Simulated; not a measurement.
Results of the Gaussian-basis code of the program.

`C[SiH](N)[GaH2]` at its PBE0-D4/def2-TZVP geometry, where that method's forces vanish. Total charge 0; spin multiplicity 1.

| atom | x (Å) | y (Å) | z (Å) |
| --- | --- | --- | --- |
| C1 | -0.0043 | 0.3201 | -1.7134 |
| Si2 | 0.4773 | 0.0717 | 0.0802 |
| N3 | 0.6432 | -1.6263 | 0.3734 |
| Ga4 | -1.1313 | 0.9333 | 1.6611 |
| H5 | -0.0981 | 1.3848 | -1.9415 |
| H6 | 0.7589 | -0.0961 | -2.3776 |
| H7 | -0.9540 | -0.1681 | -1.9414 |
| H8 | 1.7485 | 0.8528 | 0.2791 |
| H9 | 0.6210 | -1.9656 | 1.3216 |
| H10 | 1.2888 | -2.1702 | -0.1792 |
| H11 | -1.9298 | 2.2703 | 1.4109 |
| H12 | -1.4201 | 0.1933 | 3.0269 |

For each bond, give half the difference of the two atoms' forces along it (eV/Å; positive pushes the atoms apart) under PBE-D4, r2SCAN-D4, B3LYP-D4, ωB97M-V in def2-TZVPP. (Estimate.)

The calculation gave: 
```
   bond  length (Å)  PBE-D4  r2SCAN-D4  B3LYP-D4  ωB97M-V
 C1–Si2       1.874    0.01       0.02      0.08     0.03
  C1–H5       1.093    0.11      -0.02     -0.04    -0.04
  C1–H6       1.094    0.11       0.00     -0.04    -0.05
  C1–H7       1.092    0.10      -0.01     -0.05    -0.04
 Si2–N3       1.731    0.08       0.01      0.08     0.11
Si2–Ga4       2.414   -0.11      -0.03      0.03    -0.03
 Si2–H8       1.505    0.06       0.00     -0.12    -0.15
  N3–H9       1.007    0.20       0.02     -0.01    -0.02
 N3–H10       1.009    0.21       0.03     -0.01    -0.03
Ga4–H11       1.577    0.07      -0.06     -0.01    -0.07
Ga4–H12       1.580    0.06      -0.06     -0.01    -0.07
```

B3LYP here is the variant with VWN-RPA as its local correlation; programs differ in this.

Wall times of runs on this molecule (12 atoms): PBE-D4/def2-TZVPP single point, 3.1 s; PBE0-D4/def2-TZVPP single point, 4.2 s; r2SCAN-D4/def2-TZVPP single point, 6.5 s; B97M-V/def2-TZVPP single point, 11 s; PBE0-D4/def2-TZVP relaxation, 64 s; PBE0-D4/def2-TZVP vibrational analysis, 2.8 min. They ran on 4 threads of Arm Neoverse V1. The hosts were shared, so the times are rough. The program was a development build.
